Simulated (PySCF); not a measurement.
HFSi, triplet, at a GFN2-xTB geometry (the spin is typed, not shown lowest); DF-MP2/aug-cc-pVDZ (PySCF).

This input is right and runs as meant.

Input for PySCF:
```python
from pyscf import gto, scf, mp

mol = gto.M(
    atom='''
Si   -0.23834502   -0.38423607    0.39317269
H    -1.01253254   -1.27406873   -0.43473370
F     0.48326253    0.73926375   -0.56329823
''',
    basis='aug-cc-pvdz',
    spin=2,
    verbose=3,
)

mf = scf.UHF(mol)
mf = mf.density_fit(auxbasis='def2-universal-jkfit')
mf.kernel()

pt = mp.MP2(mf, frozen=6)
pt.kernel()
print('E(MP2) = %.10f' % pt.e_tot)
```

It converges to -389.20185 Eh.

Edit:
```diff
-pt = mp.MP2(mf, frozen=6)
+pt = mp.MP2(mf)
 pt.kernel()
+pt.frozen = 6
 print('E(MP2) = %.10f' % pt.e_tot)
```

Problem. What happens when this is run?

Solution. frozen was set behind kernel(). The run ends without an error, but with the wrong result: -389.21210 Eh against -389.20185 Eh for the correct input (-6.43 kcal/mol). Signs: MP2 correlation energy -0.2831 Eh in place of -0.2729 Eh.

Edit:
```diff
-pt = mp.MP2(mf, frozen=6)
+pt = mf.MP2(frozen=6)
 pt.kernel()
```

Problem. What happens when this is run?

Solution. frozen was passed through mf.MP2(...) on a density-fitted mean field. The run ends without an error, but with the wrong result: -389.21210 Eh against -389.20185 Eh for the correct input (-6.43 kcal/mol). Signs: MP2 correlation energy -0.2831 Eh in place of -0.2729 Eh.

Edit:
```diff
-pt = mp.MP2(mf, frozen=6)
+pt = mp.MP2(mf, frozen=[1, 2, 3, 4, 5, 6])
 pt.kernel()
```

Problem. Predict the outcome of the edited job.

Solution. The frozen orbitals were listed from 1, but PySCF counts from 0. The run ends without an error, but with the wrong result: -389.14554 Eh against -389.20185 Eh for the correct input (35.34 kcal/mol). Signs: MP2 correlation energy -0.2166 Eh in place of -0.2729 Eh.
